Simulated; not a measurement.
All-electron atom: Co in [Ar] 3d8.5 4s0.5 (fractional occupations, a model configuration). Method: Dirac Kohn-Sham, PBE, spin-unpolarised, spherical densities, finite nucleus; open shells are shared between the two j in proportion to 2j + 1; Fermi nuclear charge, rms radius 3.7875 fm; computed with a radial shooting solver on a logarithmic mesh with Libxc functionals.

Radial electron density D(r) = 4 pi r^2 rho(r):

| r (bohr) | D(r) (e/bohr) |
|---|---|
| 0.002124 | 0.7648 |
| 0.00281 | 1.276 |
| 0.003688 | 2.074 |
| 0.00488 | 3.368 |
| 0.006405 | 5.287 |
| 0.008475 | 8.187 |
| 0.01112 | 12.10 |
| 0.01472 | 17.27 |
| 0.01932 | 23.02 |
| 0.02556 | 28.62 |
| 0.03355 | 32.17 |
| 0.04439 | 32.36 |
| 0.05827 | 29.33 |
| 0.0771 | 25.96 |
| 0.1012 | 26.71 |
| 0.1339 | 32.40 |
| 0.1758 | 36.61 |
| 0.2325 | 31.95 |
| 0.3052 | 20.98 |
| 0.4039 | 14.54 |
| 0.5301 | 16.71 |
| 0.7014 | 18.48 |
| 0.9206 | 14.08 |
| 1.218 | 7.502 |
| 1.599 | 3.403 |
| 2.116 | 1.543 |
| 2.777 | 0.7557 |
| 3.674 | 0.3304 |
| 4.823 | 0.1171 |
| 6.381 | 0.02769 |
| 8.376 | 0.004032 |
| 11.08 | 0.0002699 |

D(r) has 3 maxima, at r = 0.0391, 0.179, 0.663 bohr, and minima at 0.0855, 0.420 bohr, inside which lie 2.12, 10.76 electrons.

Time and hardware: the calculation behind this needed 0.15 s of wall time on one thread (processor not recorded).
